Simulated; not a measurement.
Results at the PBE0-D4/def2-TZVP geometry: HOMO–LUMO gap (B3LYP/def2-TZVPP) 7.15 eV; LUMO energy (PBE0/def2-TZVPP) -0.34 eV; HOMO–LUMO gap (ωB97M-V/def2-TZVPP) 11.39 eV.

Each molecule was computed in one conformer, which needn't be the lowest.

Which molecule gave them?
A. `BO[SiH](S)Cl`
B. `[CH3][SnH]([OH])[OH]`
C. `C=[C](O)[GaH2]`
D. `O[CH2][SnH2][OH]`

D. The others give `[CH3][SnH]([OH])[OH]`: 7.44, -0.16, 12.05; `C=[C](O)[GaH2]`: 4.53, -1.87, 8.94; `BO[SiH](S)Cl`: 6.58, -0.90, 11.19.

B3LYP here is the variant with VWN-RPA as its local correlation; programs differ in this.

Wall times of runs on species here: PBE0-D4/def2-TZVP vibrational analysis (2 runs), 1.7 to 2.3 min each. They ran on 2 to 4 threads of AMD EPYC 7B13 (where recorded). Some shared hosts; development build.
